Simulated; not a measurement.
All-electron atom: Og in [Rn] 5f14 6d10 7s2 7p6 (a chosen configuration; the ground configuration is not known). Method: Dirac Kohn-Sham, AM05, spin-unpolarised, spherical densities, point nucleus; computed with a radial shooting solver on a logarithmic mesh with Libxc functionals.

Radial electron density D(r) = 4 pi r^2 rho(r):

```
   r/bohr * D(r) (the largest magnitude, 249, reaches the edge; | marks zero)
 0.001521 |                                  *
 0.001785 |                                     *
 0.002095 |                                         *
 0.002458 |                                            *
 0.002885 |                                               *
 0.003386 |                                                 *
 0.003973 |                                                  *
 0.004662 |                                                   *
 0.005471 |                                                  *
 0.006421 |                                                *
 0.007535 |                                              *
 0.008772 |                                           *
  0.01029 |                                         *
  0.01208 |                                        *
  0.01418 |                                         *
  0.01664 |                                           *
  0.01952 |                                               *
  0.02291 |                                                   *
  0.02688 |                                                    *
  0.03155 |                                                   *
  0.03702 |                                                *
  0.04345 |                                             *
  0.05099 |                                            *
  0.05983 |                                               *
  0.06965 |                                                   *
  0.08174 |                                                      *
  0.09592 |                                                   *
   0.1126 |                                            *
   0.1321 |                                       *
    0.155 |                                       *
   0.1819 |                                          *
   0.2135 |                                         *
   0.2505 |                                 *
    0.294 |                        *
    0.345 |                  *
   0.4049 |                  *
   0.4751 |                  *
   0.5531 |                *
   0.6491 |            *
   0.7617 |        *
   0.8939 |      *
    1.049 |    *
    1.231 |   *
    1.445 |  *
    1.695 | *
    1.989 |*
    2.334 |*
     2.74 |*
    3.215 *
    3.743 *
    4.392 *
    5.154 *
    6.048 *
    7.098 *
    8.329 *
    9.775 *
```

D(r) has 5 maxima, at r = 0.00448, 0.0275, 0.0817, 0.192, 0.442 bohr, and minima at 0.0123, 0.0490, 0.141, 0.377 bohr, inside which lie 2.37, 10.40, 30.21, 63.91 electrons.

The run behind this took 0.34 s on one thread (processor not recorded).
